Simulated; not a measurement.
Species: Er3+. Configuration: [Xe] 4f11 (the NIST ground configuration).

All-electron calculation, scalar-relativistic Kohn-Sham, SCAN, spin-polarised, spherical densities, finite nucleus; open shells are filled with parallel spins first (spin-orbit coupling, left out, can overturn this in heavy ions); meta-GGA in the generalised Kohn-Sham scheme; Fermi nuclear charge, rms radius 5.2516 fm. Program: a radial shooting solver on a logarithmic mesh with Libxc functionals.

Energy parts (eV):
part                      energy
total                 -356073.14
kinetic                385999.84
electron-nucleus      -871701.20
Hartree                137188.83
exchange-correlation    -7560.61

Orbitals (lengths in bohr, moments of r in powers of bohr; <r^-3> diverges for s and p1/2; r(max) is where P^2 peaks; r(90%) holds 90 % of the orbital's charge):
| orbital | occ. | eigenvalue (eV) | <r^-3> | r(90%) | r(max) | <r^2> |
|---|---|---|---|---|---|---|
| 1s down | 1 | -57475.27 | - | 0.0369 | 0.01286 | 0.0005680 |
| 1s up | 1 | -57475.27 | - | 0.0369 | 0.01286 | 0.0005680 |
| 2s up | 1 | -9707.048 | - | 0.134 | 0.07316 | 0.008828 |
| 2s down | 1 | -9706.977 | - | 0.134 | 0.07316 | 0.008828 |
| 2p up | 3 | -8585.326 | 14320 | 0.125 | 0.05957 | 0.007188 |
| 2p down | 3 | -8585.273 | 14330 | 0.125 | 0.05957 | 0.007187 |
| 3s up | 1 | -2212.343 | - | 0.330 | 0.2069 | 0.05790 |
| 3s down | 1 | -2210.753 | - | 0.330 | 0.2068 | 0.05784 |
| 3p up | 3 | -1868.779 | 3090 | 0.336 | 0.2037 | 0.05838 |
| 3p down | 3 | -1867.130 | 3094 | 0.335 | 0.2036 | 0.05831 |
| 3d up | 5 | -1438.505 | 408.6 | 0.317 | 0.1666 | 0.04883 |
| 3d down | 5 | -1437.163 | 409.2 | 0.317 | 0.1666 | 0.04875 |
| 4s up | 1 | -469.2863 | - | 0.728 | 0.4741 | 0.2905 |
| 4s down | 1 | -465.8320 | - | 0.729 | 0.4740 | 0.2909 |
| 4p up | 3 | -355.6045 | 695.9 | 0.782 | 0.4953 | 0.3290 |
| 4p down | 3 | -352.1999 | 693.8 | 0.783 | 0.4952 | 0.3297 |
| 4d up | 5 | -202.9633 | 77.93 | 0.874 | 0.5115 | 0.3925 |
| 4d down | 5 | -199.5649 | 77.55 | 0.876 | 0.5116 | 0.3945 |
| 5s up | 1 | -83.3885 | - | 1.76 | 1.096 | 1.684 |
| 5s down | 1 | -82.7301 | - | 1.78 | 1.104 | 1.716 |
| 5p up | 3 | -56.1956 | 94.13 | 2.08 | 1.250 | 2.298 |
| 5p down | 3 | -55.6932 | 92.13 | 2.09 | 1.262 | 2.328 |
| 4f up | 7 | -36.8397 | 11.36 | 1.29 | 0.5054 | 0.7433 |
| 4f down | 4 | -33.6279 | 11.11 | 1.33 | 0.5071 | 0.7863 |

The highest occupied level is 4f down at -33.628 eV. The density falls to 0.001 e/bohr^3 at r = 3.12 bohr.

Run on one thread of a shared host, so times are rough (Arm Neoverse N1): 0.32 s of CPU time, 0.32 s wall, 13 iterations on 2213 mesh points.
